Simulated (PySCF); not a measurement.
Family: strange bonding at carbon and silicon. All species are isolated molecules in the gas phase. Each species was relaxed from one start; no search for lower structures was made at this level. Strings in code marks are SMILES.

Calculation: ωB97X-D3(BJ)/def2-SVP // B3LYP-D3(BJ)/def2-SVP in PySCF. All candidates: neutral, multiplicity 1. Excitations are Tamm–Dancoff values on a coarser integration grid. The basis has no diffuse functions, so Rydberg states are missing or too high.

```json
{
  "S1 excitation (TDA)": "2.79 eV",
  "LUMO": "-0.36 eV",
  "HOMO–LUMO gap": "8.01 eV"
}
```

Task: Say which member has these values.
A. twistane `C1CC2CC3CCC2CC13`
B. disilyne with silyl groups `[SiH3][Si]#[Si][SiH3]` (relaxed to a partly bridged form, with both silyl groups leaning over the central Si–Si bond, not the open trans-bent chain)
C. diboryne with two imidazolylidenes `[B-](#[B-]c1[nH]cc[nH+]1)c1[nH]cc[nH+]1`
D. [1.1.1]propellane `C1C23CC12C3`

Result: B, disilyne with silyl groups `[SiH3][Si]#[Si][SiH3]`. The others give diboryne with two imidazolylidenes `[B-](#[B-]c1[nH]cc[nH+]1)c1[nH]cc[nH+]1`: 2.19 eV, 2.10 eV, 7.34 eV; twistane `C1CC2CC3CCC2CC13`: 8.87 eV, 3.42 eV, 13.40 eV; [1.1.1]propellane `C1C23CC12C3`: 8.44 eV, 2.62 eV, 12.41 eV
